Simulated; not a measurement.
Consider the formal exchange of groups at a Zn–C bond: `F[CH]([SiH3])[ZnH]` + `CCN` → `NC[CH2][ZnH]` + `FC[SiH3]`.

Isolated molecules relaxed with PBE0-D4/def2-TZVP; ΔE leaves out vibrations. CCSD(T)/CBS adds triple-zeta CCSD(T) − MP2 to the extrapolated MP2 energy (def2 sets, frozen cores). DFT in def2-TZVPP. Scalar relativity is left out up to krypton. One conformer a species, not always the lowest. Close contacts that the SMILES don't draw, and that count in the energies: Zn···N 2.48 Å in `NC[CH2][ZnH]`.

```csv
level,ΔE (eV)
PBE-D4,-0.07
r2SCAN0-D4,-0.13
```

(1) What does CCSD(T)/CBS give? (Estimate.)

Largest T1 diagnostic among the species: 0.015.

Answers

(1) The program gave: -0.12 eV. The listed levels differ from it by 0.05, -0.01 eV.

At CCSD(T), def2-SVP lies −0.09 eV from the extrapolated value and def2-TZVPP −0.03 eV. In def2-TZVPP, CCSD(T) changes the Hartree–Fock value by −0.06 eV (the triples alone add −0.01 eV) and MP2 changes it by −0.08 eV. From PBE to PBE0 (25 % exact exchange), in def2-TZVPP and without D4, ΔE moves by −0.04 eV.

CCSD(T)/CBS has its own doubt, a few kJ/mol, so smaller differences from it don't rank the levels.

Wall-clock times of runs on species here (8 to 11 atoms): CCSD(T)/def2-SVP single point (2 runs), 1.2 s each on 2 threads; PBE0-D4/def2-TZVP vibrational analysis (4 runs), 47 s to 2.6 min each on 2 to 4 threads. They ran on Arm Neoverse V2 or virtual AMD Turin (where recorded). Some hosts were shared, and the program was a development build.
